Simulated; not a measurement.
Consider the ligand exchange at the Si–C bond: `FC(F)([SiH3])Cl` + `C[O][Hf]([NH2])([OH])[OH]` → `C[O][Hf]([NH2])([OH])[O][SiH3]` + `FC(F)Cl`.

Program: an electronic-structure code. Geometries: PBE0-D4/def2-TZVP. ΔE: electronic, gas phase. CBS: MP2 limit from def2 TZ/QZ plus the TZ coupled-cluster correction, frozen cores. DFT in def2-TZVPP. B3LYP here is the variant with VWN-RPA as its local correlation; programs differ in this. def2 core potentials past Kr. For Hf outer-core shells are correlated without core-valence functions, which leaves a few kJ/mol of doubt a bond. Each species was taken in one conformer, which may not be the lowest.

Q: Is it downhill or uphill in electronic energy at CCSD(T)/CBS, and by how much? (Best estimate.)

A: The calculation gave: Downhill: ΔE = -143.5 kJ/mol.

Q: What do these levels give: r2SCAN-D4, B3LYP-D4, ωB97M-V, MP2/def2-TZVPP, MP2/def2-QZVPP, SCS-MP2/def2-QZVPP? (An estimate is asked.)

A: The calculation gave: r2SCAN-D4 -139.2, B3LYP-D4 -142.0, ωB97M-V -139.5, MP2/def2-TZVPP -152.8, MP2/def2-QZVPP -149.6, SCS-MP2/def2-QZVPP -153.1 kJ/mol.

Largest T1 diagnostic among the species: 0.015.

From PBE to PBE0 (25 % exact exchange), in def2-TZVPP and without D4, ΔE moves by −10.9 kJ/mol. In def2-TZVPP, CCSD(T) changes the Hartree–Fock value by +23.5 kJ/mol (the triples alone add +3.8 kJ/mol) and MP2 changes it by +20.9 kJ/mol.

Wall times of runs on species here: PBE0-D4/def2-TZVP vibrational analysis (3 runs), 28 s to 2.5 min each. They ran on 2 threads of AMD EPYC 7R13 (where recorded), plus one NVIDIA H100 GPU for 2 of the runs. Some shared hosts and GPUs; development build.
